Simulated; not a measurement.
Correlation energies from several functionals, in hartree. Species: Fe11+ [Ne] 3s2 3p3; As3+ [Ar] 3d10 4s2. Method: non-relativistic Kohn-Sham, LDA (Slater exchange, Perdew-Wang correlation), spin-polarised, spherical densities, point nucleus; computed with a radial shooting solver on a logarithmic mesh with Libxc functionals. Every spin shell is full or empty, so the densities are truly spherical. Functionals are evaluated on that one density, not self-consistently.

functional     Fe11+     As3+
PW92         -1.4322  -2.8163
VWN5         -1.4391  -2.8296
PZ           -1.4246  -2.8131
Wigner      -0.73528  -1.6101
PBE         -0.60992  -1.4757
LYP         -0.68780  -1.4967
P86         -0.73787  -1.6802
AM05         -1.3022  -2.5985
OP (B88)    -0.65863  -1.4461
TPSS        -0.61668  -1.4798
r2SCAN      -0.62539  -1.5001
B95         -0.80521  -1.7975
Tao-Mo      -0.56554  -1.4114

Run times: of two timed runs behind this, the shorter took 0.11 s of wall time and the longer 0.17 s, on one thread (processor not recorded).
